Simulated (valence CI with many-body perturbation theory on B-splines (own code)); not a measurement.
# Fm LXIX: electric-dipole lines

Level of theory: configuration interaction combined with many-body perturbation theory (CI+MBPT): four valence electrons over a frozen Dirac-Fock core [Ar] 3d10, a basis of 11 s, 11 p, 9 d, 7 f, 5 g, 2 h, 1 i functions for each j, with the one-electron correlation potential Σ1, the two-electron term Σ2, the three-electron term Σ3, Breit, model QED; selected CI, second order for the rest (own B-spline code, finite nucleus).

The last digits are not significant, and no measured levels were compared; by estimate large intervals hold to a few tenths of a per cent, small ones and those within an open d or f shell to about a per cent.

Lines 101 to 150 of 246 in falling wavelength, among levels below 1574.8 eV, chosen from the strongest by gf and those to the six lowest levels. Wavelengths and rates use the calculated energies. Electric multipoles are in the length gauge, E1 and E2 with the static RPA response of the core. Weak lines are less certain than strong ones. Lines between different terms over intervals too small for the method are left out, as are lines whose strength nearly cancels. The highest levels of a list are the least certain.

Levels are named by their leading jj configuration (3d3/2^4 stands for four electrons in 3d with j = 3/2), which in mixed levels can hold well under half, so a name can repeat and another be missing. Letters in brackets count levels of one name in rising energy.

| λ vac (Å) | Upper | Lower | A (s⁻¹) | S (a.u.) with core polarisation | S without |
| --- | --- | --- | --- | --- | --- |
| 34.32 | (4s 4p1/2 4p3/2 4d5/2) J=3 [d] | (4s 4p1/2 4p3/2^2) J=2 [b] | 1.83e+12 | 2.55e-01 | 2.66e-01 |
| 34.31 | (4s 4p1/2 4p3/2 4d5/2) J=2 [d] | (4s 4p1/2 4p3/2^2) J=1 [b] | 1.45e+12 | 1.45e-01 | 1.51e-01 |
| 34.27 | (4s 4p1/2 4p3/2 4d5/2) J=2 [b] | (4s 4p1/2 4p3/2^2) J=3 | 2.18e+11 | 2.16e-02 | 2.26e-02 |
| 34.23 | (4s 4p1/2 4p3/2 4d5/2) J=1 [b] | (4s 4p1/2 4p3/2^2) J=0 | 7.43e+11 | 4.41e-02 | 4.60e-02 |
| 34.13 | (4s 4p1/2 4p3/2 4d5/2) J=3 [a] | (4s 4p1/2 4p3/2^2) J=2 [a] | 1.26e+12 | 1.74e-01 | 1.81e-01 |
| 34.07 | (4s 4p1/2 4p3/2 4d5/2) J=2 [d] | (4s 4p1/2 4p3/2^2) J=2 [b] | 2.50e+11 | 2.44e-02 | 2.54e-02 |
| 33.94 | (4s 4p1/2 4p3/2 4d5/2) J=2 [d] | (4s 4p1/2 4p3/2^2) J=1 [a] | 5.47e+11 | 5.28e-02 | 5.50e-02 |
| 33.61 | (4s 4p1/2 4p3/2 4d5/2) J=4 [c] | (4s 4p1/2 4p3/2^2) J=3 | 1.16e+12 | 1.96e-01 | 2.04e-01 |
| 33.61 | (4s^2 4p3/2 4d5/2) J=3 | (4s^2 4p3/2^2) J=2 | 2.40e+12 | 3.15e-01 | 3.28e-01 |
| 33.53 | (4s 4p1/2 4p3/2 4d5/2) J=3 [b] | (4s 4p1/2 4p3/2^2) J=2 [a] | 4.43e+11 | 5.77e-02 | 6.01e-02 |
| 33.45 | (4s 4p1/2^2 4d5/2) J=2 | (4s 4p1/2^2 4p3/2) J=2 | 1.63e+11 | 1.51e-02 | 1.57e-02 |
| 33.39 | (4s 4p1/2 4p3/2 4d5/2) J=1 [a] | (4s 4p1/2 4p3/2^2) J=2 [a] | 1.70e+11 | 9.36e-03 | 9.76e-03 |
| 33.37 | (4s 4p1/2^2 4f5/2) J=2 | (4s 4p1/2^2 4d3/2) J=2 | 1.31e+11 | 1.20e-02 | 1.25e-02 |
| 33.16 | (4s 4p1/2^2 4f5/2) J=3 | (4s 4p1/2^2 4d3/2) J=2 | 8.29e+11 | 1.04e-01 | 1.09e-01 |
| 33.12 | (4s^2 4p3/2 4d5/2) J=1 | (4s^2 4p3/2^2) J=2 | 1.74e+11 | 9.34e-03 | 9.75e-03 |
| 32.91 | (4s^2 4p1/2 4f5/2) J=3 | (4s^2 4p1/2 4d3/2) J=2 | 8.58e+11 | 1.06e-01 | 1.10e-01 |
| 32.81 | (4s 4p1/2^2 4f5/2) J=2 | (4s 4p1/2^2 4d3/2) J=1 | 9.10e+11 | 7.93e-02 | 8.26e-02 |
| 32.59 | (4s 4p1/2 4p3/2 4d5/2) J=3 [c] | (4s 4p1/2 4p3/2^2) J=2 [a] | 5.23e+11 | 6.25e-02 | 6.52e-02 |
| 32.33 | (4s 4p1/2 4p3/2 4d5/2) J=3 [d] | (4s 4p1/2 4p3/2^2) J=3 | 1.28e+11 | 1.50e-02 | 1.56e-02 |
| 32.05 | (4s^2 4p1/2 4f5/2) J=2 | (4s^2 4p1/2 4d3/2) J=2 | 1.29e+11 | 1.05e-02 | 1.10e-02 |
| 30.00 | (4s^2 4p1/2 4f7/2) J=3 | (4s^2 4p1/2 4d3/2) J=2 | 5.61e+06 | 5.23e-07 | 5.44e-07 |
| 28.14 | (4s^2 4p1/2 4f5/2) J=2 | (4s 4p1/2^2 4p3/2) J=1 | 8.06e+10 | 4.43e-03 | 4.62e-03 |
| 27.42 | (4s^2 4p1/2 4f5/2) J=3 | (4s 4p1/2^2 4p3/2) J=2 | 4.77e+08 | 3.40e-05 | 3.55e-05 |
| 26.82 | (4s^2 4p1/2 4f5/2) J=2 | (4s 4p1/2^2 4p3/2) J=2 | 2.46e+08 | 1.17e-05 | 1.22e-05 |
| 25.37 | (4s^2 4p1/2 4f7/2) J=3 | (4s 4p1/2^2 4p3/2) J=2 | 1.36e+08 | 7.67e-06 | 8.08e-06 |
| 20.25 | (4p1/2^2 4p3/2^2) J=2 | (4s^2 4p1/2 4d3/2) J=2 | 1.17e+07 | 2.40e-07 | 2.45e-07 |
| 19.18 | (4s 4p1/2 4p3/2^2) J=2 [a] | (4s^2 4p1/2 4p3/2) J=2 | 3.10e+10 | 5.40e-04 | 5.67e-04 |
| 19.16 | (4s 4p1/2 4p3/2 4d5/2) J=2 [a] | (4s^2 4p1/2 4d5/2) J=2 | 1.16e+12 | 2.02e-02 | 2.11e-02 |
| 19.13 | (4s 4p1/2 4p3/2 4d3/2) J=1 [a] | (4s^2 4p1/2 4d3/2) J=2 | 8.15e+10 | 8.44e-04 | 8.84e-04 |
| 19.10 | (4s 4p1/2 4p3/2 4d3/2) J=2 [a] | (4s^2 4p1/2 4d3/2) J=2 | 2.92e+11 | 5.02e-03 | 5.25e-03 |
| 19.00 | (4s 4p1/2 4p3/2^2) J=2 [a] | (4s^2 4p1/2 4p3/2) J=1 | 2.12e+12 | 3.59e-02 | 3.76e-02 |
| 18.98 | (4s 4p1/2 4p3/2 4d3/2) J=3 [a] | (4s^2 4p1/2 4d3/2) J=2 | 1.46e+11 | 3.45e-03 | 3.61e-03 |
| 18.78 | (4s 4p1/2 4p3/2 4d5/2) J=3 [b] | (4s^2 4p1/2 4d5/2) J=3 | 1.29e+12 | 2.94e-02 | 3.08e-02 |
| 18.77 | (4s 4p1/2 4p3/2^2) J=3 | (4s^2 4p1/2 4p3/2) J=2 | 1.75e+12 | 3.99e-02 | 4.18e-02 |
| 18.67 | (4s 4p1/2 4p3/2 4d5/2) J=4 [b] | (4s^2 4p1/2 4d5/2) J=3 | 1.08e+12 | 3.11e-02 | 3.26e-02 |
| 18.61 | (4p1/2^2 4p3/2^2) J=2 | (4s 4p1/2^2 4p3/2) J=1 | 4.06e+12 | 6.46e-02 | 6.76e-02 |
| 18.60 | (4s 4p1/2 4p3/2 4d5/2) J=2 [b] | (4s^2 4p1/2 4d5/2) J=3 | 1.06e+12 | 1.68e-02 | 1.76e-02 |
| 18.48 | (4s 4p1/2 4p3/2 4d5/2) J=3 [c] | (4s^2 4p1/2 4d5/2) J=3 | 2.40e+11 | 5.24e-03 | 5.49e-03 |
| 18.43 | (4s 4p1/2 4p3/2 4d5/2) J=3 [c] | (4s^2 4p1/2 4d5/2) J=2 | 7.83e+12 | 1.69e-01 | 1.77e-01 |
| 18.41 | (4s 4p1/2 4p3/2 4d5/2) J=4 [c] | (4s^2 4p1/2 4d5/2) J=3 | 4.61e+12 | 1.28e-01 | 1.34e-01 |
| 18.36 | (4s 4p1/2 4p3/2^2) J=0 | (4s^2 4p1/2 4p3/2) J=1 | 3.92e+12 | 1.20e-02 | 1.25e-02 |
| 18.32 | (4s 4p1/2 4p3/2 4d3/2) J=1 [d] | (4s^2 4p1/2 4d3/2) J=1 | 4.80e+12 | 4.37e-02 | 4.57e-02 |
| 18.31 | (4s 4p1/2 4p3/2 4d5/2) J=1 [b] | (4s^2 4p1/2 4d5/2) J=2 | 2.84e+12 | 2.58e-02 | 2.70e-02 |
| 18.30 | (4s 4p1/2 4p3/2 4d3/2) J=2 [b] | (4s^2 4p1/2 4d3/2) J=2 | 5.06e+12 | 7.65e-02 | 8.00e-02 |
| 18.26 | (4p1/2^2 4p3/2^2) J=0 | (4s 4p1/2^2 4p3/2) J=1 | 7.17e+12 | 2.16e-02 | 2.26e-02 |
| 18.24 | (4s 4p1/2 4p3/2 4d3/2) J=2 [d] | (4s^2 4p1/2 4d3/2) J=1 | 9.49e+12 | 1.42e-01 | 1.49e-01 |
| 18.20 | (4s 4p1/2 4p3/2 4d3/2) J=0 [b] | (4s^2 4p1/2 4d3/2) J=1 | 6.40e+12 | 1.91e-02 | 1.99e-02 |
| 18.19 | (4s 4p1/2 4p3/2^2) J=1 [a] | (4s^2 4p1/2 4p3/2) J=2 | 3.33e+11 | 2.97e-03 | 3.10e-03 |
| 18.18 | (4s 4p1/2^2 4p3/2) J=1 | (4s^2 4p1/2^2) J=0 | 5.12e+12 | 4.55e-02 | 4.76e-02 |
| 18.17 | (4s 4p1/2 4p3/2 4d3/2) J=3 [b] | (4s^2 4p1/2 4d3/2) J=2 | 3.15e+12 | 6.53e-02 | 6.83e-02 |

Cost: the run behind this took 3.5 min of wall time on one thread of Arm Neoverse V1. The host was shared with other jobs, which can slow a run.
